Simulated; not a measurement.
`BC[SiH3]` + `CC(C)O[SiH](F)Cl` → `CC(C)O[SiH3]` + `BC[SiH](F)Cl`  (redistribution)

Computed with an electronic-structure code on PBE0-D4/def2-TZVP structures; ΔE is electronic, products minus reactants. CBS: MP2 limit from def2 TZ/QZ plus the TZ coupled-cluster correction, frozen cores. Functionals use def2-TZVPP. Each species was taken in one conformer, which may not be the lowest.

```tsv
level	ΔE (kJ/mol)
PBE-D4	28.2
ωB97M-V	26.9
B2PLYP	26.2
HF/def2-TZVPP	23.7
MP2/def2-TZVPP	25.9
CCSD/def2-TZVPP	26.2
MP2/def2-QZVPP	25.8
HF/CBS(def2)	23.8
```

Question: What does CCSD(T)/CBS give? (Estimate.)

Answer: The calculation gave: +26.5 kJ/mol. The listed levels differ from it by 1.7, 0.4, -0.3, -2.8, -0.6, -0.3, -0.7, -2.7 kJ/mol.

Largest T1 diagnostic among the species: 0.011.

CCSD(T)/CBS has its own doubt, a few kJ/mol and more with outer-core shells, so smaller differences from it don't rank the levels.

Wall times of runs on species here: PBE0-D4/def2-TZVP vibrational analysis (3 runs), 96 s to 4.1 min each. They ran on 2 to 4 threads of Arm Neoverse V1 or Arm Neoverse V2. Shared hosts; development build.
